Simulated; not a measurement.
`C[SiH2]CF` and `C[SiH]([SiH3])CF` differ in one atom or group.

PBE0-D4/def2-TZVP geometries, multiplicity 1. Each molecule was computed in one conformer, which needn't be the lowest.

```csv
property,`C[SiH2]CF`
size of the dipole moment (PBE/def2-TZVPP) / D,1.32
LUMO energy (ωB97M-V/def2-TZVPP) / eV,2.24
HOMO–LUMO gap (B3LYP/def2-TZVPP) / eV,8.71
LUMO energy (PBE0/def2-TZVPP) / eV,0.74
size of the dipole moment (ωB97M-V/def2-TZVPP) / D,1.45
HOMO energy (PBE0/def2-TZVPP) / eV,-8.45
```

Question: What does the change do to each property? (Best estimate.)

Answer: The calculation gave: 
| property | `C[SiH]([SiH3])CF` | shift |
| --- | --- | --- |
| size of the dipole moment (PBE/def2-TZVPP) / D | 1.51 | 0.19 |
| LUMO energy (ωB97M-V/def2-TZVPP) / eV | 1.87 | -0.37 |
| HOMO–LUMO gap (B3LYP/def2-TZVPP) / eV | 7.81 | -0.90 |
| LUMO energy (PBE0/def2-TZVPP) / eV | 0.24 | -0.50 |
| size of the dipole moment (ωB97M-V/def2-TZVPP) / D | 1.60 | 0.15 |
| HOMO energy (PBE0/def2-TZVPP) / eV | -7.96 | 0.49 |

With PBE0 the HOMO rises by 0.49 eV and the LUMO falls by 0.50 eV, so the gap narrows by about 0.99 eV. PBE moves the HOMO by 0.18 eV and ωB97M-V by 0.74 eV. Dipoles are sizes alone; their direction can turn.

B3LYP here is the variant with VWN-RPA as its local correlation; programs differ in this.

Positive LUMOs are unbound, so they and the gaps depend on the basis.

Wall times of runs on species here (11 to 14 atoms): PBE0-D4/def2-TZVPP single point (2 runs), 1.5 to 3.8 s each on 2 to 4 threads; wB97M-V/def2-TZVPP single point (2 runs), 5 to 18 s each on 2 to 4 threads; PBE0-D4/def2-TZVP relaxation (2 runs), 17 to 26 s each on 2 to 4 threads; PBE0-D4/def2-TZVP vibrational analysis, 3.1 min on 2 threads. They ran on AMD EPYC 9R45 or Arm Neoverse V1. The hosts were shared with other jobs. The program was a development build.
